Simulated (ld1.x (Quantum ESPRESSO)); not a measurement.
# Scattering properties, TM potential for hafnium (Hf)

hafnium, norm-conserving Troullier–Martins (Kleinman–Bylander form), made with ld1.x (Quantum ESPRESSO) 7.5 (PBE, scalar-relativistic). Core [Kr] 4d10 4f14 5s2, reference 5p6 5d2 6s2 6p0. Waves: 5p (bound): rc 2.10 bohr; 5d (bound): rc 2.20 bohr; 5f channel at 0.3 Ry: rc 2.30 bohr; 6s (bound): rc 2.10 bohr. Local part: the s channel. Core correction: none.

The phase is arctan(r·u′/u) with u = r·R(r), unwrapped; energies in Ry, scanned from -5 to 5 Ry. A pole is an energy at which the radial function vanishes at the test radius. The pseudo phase is shifted by a multiple of π to meet the all-electron one at the reference energy, and phase errors are pseudo minus all-electron; the curves can meet again beyond the range given. Levels narrower than the energy grid can be missing from the lists of poles.

```tsv
channel	radius (bohr)	reference energy (Ry)	poles, all-electron	poles, pseudo	unbroken range about the reference energy with phases within 0.05 rad	phase error 1 Ry above the reference energy (rad)
s	2.50	-0.38	-4.86, 3.39	0.98	-4.4 to 0.0	-0.257
p	2.50	-2.61	-2.40	-2.40	below -0.6	+0.017
d	2.50	-0.20	0.83	0.90	below 2.1	+0.014
f	2.50	0.30	-1.22, 4.54	3.15	-1.1 to 1.2	-0.067
```

Phases in the s channel:

```tsv
E (Ry)	all-electron	pseudo
-5.00	0.427	-1.774
-4.74	-1.675	-1.780
-4.48	-1.733	-1.788
-4.22	-1.757	-1.796
-3.96	-1.773	-1.805
-3.70	-1.788	-1.815
-3.44	-1.802	-1.827
-3.18	-1.817	-1.840
-2.92	-1.833	-1.855
-2.66	-1.852	-1.873
-2.40	-1.874	-1.893
-2.14	-1.899	-1.918
-1.88	-1.931	-1.949
-1.62	-1.970	-1.988
-1.36	-2.022	-2.037
-1.10	-2.092	-2.105
-0.84	-2.193	-2.201
-0.58	-2.346	-2.349
-0.32	-2.591	-2.592
-0.06	-2.979	-3.005
0.20	-3.466	-3.580
0.46	-3.875	-4.083
0.72	-4.139	-4.426
0.98	-4.303	-4.710
1.24	-4.410	-5.108
1.50	-4.485	-6.075
1.76	-4.540	-7.015
2.02	-4.582	-7.346
2.28	-4.616	-7.495
2.54	-4.644	-7.582
2.80	-4.668	-7.641
3.06	-4.689	-7.684
3.32	-4.707	-7.718
3.58	-4.724	-7.745
3.84	-4.741	-7.768
4.10	-4.756	-7.787
4.36	-4.771	-7.804
4.62	-4.786	-7.820
4.88	-4.801	-7.835
```

Run time: the calculation behind this took 1.8 s of wall time on one thread (processor not recorded).
